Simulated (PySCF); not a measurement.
Dipole moment (D) of eight silicon and germanium compounds: PBE beside M06-2X, computed with PySCF for isolated molecules in the bases named; differences from unrounded values. The eight are the first of their class met in an unordered collection, after screening for sound electronic states; none was chosen by its value, except that the dipole had to exceed 0.05 D. Each molecule has one DFT geometry for both levels.

```
molecule                                                      basis  M06-2X   PBE  difference
--------------------------------------------------------  ---------  ------  ----  ----------
CH10O2Si3, SMILES OC[Si@H](O)[SiH2][SiH3]                 def2-TZVP    3.40  3.30       -0.10
C3H6F2Si, SMILES [C@@H]1(F)C([C@H]1F)[SiH3]               def2-TZVP    0.98  0.82       -0.17
Ge(H)(Br)(NH2)2 (BrGeH₅N₂), SMILES [NH2][GeH]([NH2])[Br]  def2-TZVP    1.87     ?           ?
Si(H)(F)(Br)(Me) (CH4BrFSi), SMILES F[SiH](Br)C           def2-TZVP    2.23     ?           ?
CH8O3Si2, SMILES C[Si](O)(O)[SiH2]O                       def2-TZVP    1.08  0.76       -0.32
C2H6GeSi, SMILES C1=[CH][GeH2][SiH2]1                     def2-TZVP    0.32     ?           ?
CH₈GeOSi, SMILES CO[SiH2][GeH3]                           def2-TZVP    0.93  0.90       -0.03
CH7BO2Si, SMILES C(B(O)O)[SiH3]                           def2-TZVP    2.76  2.47       -0.29
```

**Question.** What belongs in the gaps? (Estimate from the structure and the level; the computed values follow.)

**Answer.** 
- Ge(H)(Br)(NH2)2 (BrGeH₅N₂), SMILES [NH2][GeH]([NH2])[Br], PBE: 1.89
- Ge(H)(Br)(NH2)2 (BrGeH₅N₂), SMILES [NH2][GeH]([NH2])[Br], difference: 0.02
- Si(H)(F)(Br)(Me) (CH4BrFSi), SMILES F[SiH](Br)C, PBE: 2.09
- Si(H)(F)(Br)(Me) (CH4BrFSi), SMILES F[SiH](Br)C, difference: -0.14
- C2H6GeSi, SMILES C1=[CH][GeH2][SiH2]1, PBE: 0.53
- C2H6GeSi, SMILES C1=[CH][GeH2][SiH2]1, difference: 0.21

PBE lies below M06-2X in 6 and above it in 2 of the eight; the mean signed difference is -0.10 and the largest -0.32 D.
